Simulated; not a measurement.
A geometry optimisation was started from the structure below. C3H8Al2, drawn as [AlH2]/[CH]=C\[CH2][AlH2].

```xyz
13

C     -1.1269    -0.7710    -0.8429
C      0.0055    -0.1666    -1.2392
C      0.7228     0.8907    -0.4461
Al     1.9137     0.0716     0.9377
Al    -2.1282    -0.4244     0.8403
H     -1.5670    -1.5238    -1.4889
H      0.4335    -0.4566    -2.1945
H      1.3821     1.4655    -1.1294
H      0.0078     1.6045     0.0132
H      2.5653     1.0454     2.0222
H      2.8430    -1.1448     0.4841
H     -1.5848     0.6472     1.8924
H     -3.4667    -1.2377     1.1510
```
Charge 0, spin multiplicity 1.

The numbers are results of PBE-D3(BJ)/def2-TZVP, restricted, not measurements.

After 30 energy evaluations the energy has fallen by 131.5 kJ/mol and it rearranges. Against the intended bonding: Newly counted as bonds: C1–Al4 (3.62 → 2.14 Å), C2–Al4 (2.90 → 2.18 Å), Al4–Al5 (4.07 → 2.67 Å), Al5–H10 (5.06 → 1.84 Å). The end point (C1): minimum.

Final geometry:
```xyz
13

C     -0.6501    -0.7322    -0.6052
C      0.1381     0.1257    -1.3682
C      0.8574     1.2231    -0.7263
Al     1.1466    -0.3726     0.5003
Al    -1.4188    -0.2921     1.2235
H     -1.0231    -1.6284    -1.1095
H      0.4202    -0.1480    -2.3951
H      1.6059     1.7484    -1.3191
H      0.2455     1.8910    -0.1047
H      0.2729    -0.0866     1.9213
H      2.3504    -1.3895     0.5961
H     -1.9275     1.2147     1.3970
H     -2.0174    -1.5536     1.9900
```

Bonds are judged by distance (1.2 times the sum of covalent radii, 1.32 for bridging hydrogen, 1.5 where pieces are held stiffly; atoms across a flat four-ring of two O, N, S or halogen bridges, and doubly bridged s-block atoms, are not joined).
